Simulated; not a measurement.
`BC1[SiH2][Se]1` + `[CH3][AlH][AlH][F]` → `[BH2][AlH][AlH][CH3]` + `FC1[SiH2][Se]1`  (redistribution)

Program: an electronic-structure code. Geometries: PBE0-D4/def2-TZVP. ΔE: electronic, gas phase. CCSD(T)/CBS is the MP2 limit (def2-TZVPP, def2-QZVPP) plus CCSD(T) − MP2 in def2-TZVPP, frozen cores. DFT in def2-TZVPP. B3LYP here is the variant with VWN-RPA as its local correlation; programs differ in this. For Se outer-core shells are correlated without core-valence functions, which leaves a few kJ/mol of doubt a bond. Scalar relativity is left out up to krypton. Each species was taken in one conformer, which may not be the lowest.

`BC1[SiH2][Se]1`:

```xyz
9

B    -0.292    0.907    1.110
C     0.648    0.425    0.029
Si   -0.191   -0.962   -0.929
Se    1.646   -1.323    0.234
H    -0.708    0.154    1.940
H    -0.685    2.039    1.074
H     1.182    1.113   -0.620
H    -0.124   -0.856   -2.402
H    -1.476   -1.497   -0.435
```

`[CH3][AlH][AlH][F]`:

```xyz
9

C    -0.517    0.668   -1.559
Al    0.758    0.174   -0.157
Al    0.081   -1.040    2.039
F    -0.412   -0.058    3.286
H    -0.397    1.722   -1.829
H    -0.303    0.092   -2.467
H    -1.563    0.499   -1.297
H     2.293    0.534   -0.411
H     0.060   -2.592    2.396
```

`[BH2][AlH][AlH][CH3]`:

Z-matrix (Å, degrees):
```
C
Al 1 1.961
H 1 1.096 2 110.2
H 1 1.092 2 114.4 3 122.1
H 1 1.096 2 109.6 3 -116.6
Al 2 2.602 1 124.1 3 -125.8
H 2 1.601 1 116.2 3 55.3
B 6 2.104 2 121.6 1 -88.7
H 6 1.602 2 119.3 1 91.2
H 8 1.201 6 122.8 2 -87.8
H 8 1.202 6 122.6 2 88.0
```

`FC1[SiH2][Se]1`:

```xyz
7

F     1.075   -1.598   -0.423
C     0.567   -0.352   -0.625
Si   -0.454    0.456    0.700
Se   -1.362   -0.308   -1.188
H     1.188    0.202   -1.323
H    -0.655   -0.317    1.943
H    -0.358    1.917    0.917
```

(1) Is it downhill or uphill in electronic energy at CCSD(T)/CBS, and by how much? (An estimate is asked.)

(2) What do these levels give: PBE-D4, PBE0-D4, ωB97M-V, PBE, r2SCAN, B3LYP, HF/def2-TZVPP, MP2/def2-TZVPP, SCS-MP2/def2-TZVPP, CCSD/def2-TZVPP, HF/def2-QZVPP, HF/CBS(def2)? (Best estimate.)

Largest T1 diagnostic among the species: 0.013.

Results:

(1) The program gave: Uphill: ΔE = +366.3 kJ/mol.

(2) The program gave: PBE-D4 332.3, PBE0-D4 344.2, ωB97M-V 359.9, PBE 329.8, r2SCAN 348.6, B3LYP 348.2, HF/def2-TZVPP 358.8, MP2/def2-TZVPP 386.4, SCS-MP2/def2-TZVPP 375.8, CCSD/def2-TZVPP 361.3, HF/def2-QZVPP 361.8, HF/CBS(def2) 362.2 kJ/mol.

The D4 term adds +4.2 kJ/mol with B3LYP and +2.1 kJ/mol with PBE0; it sums over pairs of atoms, weighted by their polarisabilities, and B3LYP, whose exchange is more repulsive, gets the larger term. From PBE to PBE0 (25 % exact exchange), in def2-TZVPP and without D4, ΔE moves by +12.3 kJ/mol.

Wall times of runs on species here (7 to 11 atoms): PBE-D4/def2-TZVPP single point (4 runs), 2.3 to 3.8 s each on 2 to 4 threads; PBE0-D4/def2-TZVPP single point (4 runs), 2.7 to 4.3 s each on 2 to 4 threads; B97M-V/def2-TZVPP single point (3 runs), 8.5 to 16 s each on 2 threads; MP2/def2-QZVPP single point (4 runs), 19 to 31 s each on 2 to 4 threads; CCSD(T)/def2-TZVPP single point (4 runs), 77 s to 8.4 min each on 2 to 4 threads; PBE0-D4/def2-TZVP vibrational analysis (3 runs), 1.7 to 3.4 min each on 2 threads. They ran on AMD EPYC 7B13 or Arm Neoverse V1. The hosts were shared, so the times are rough. The program was a development build.
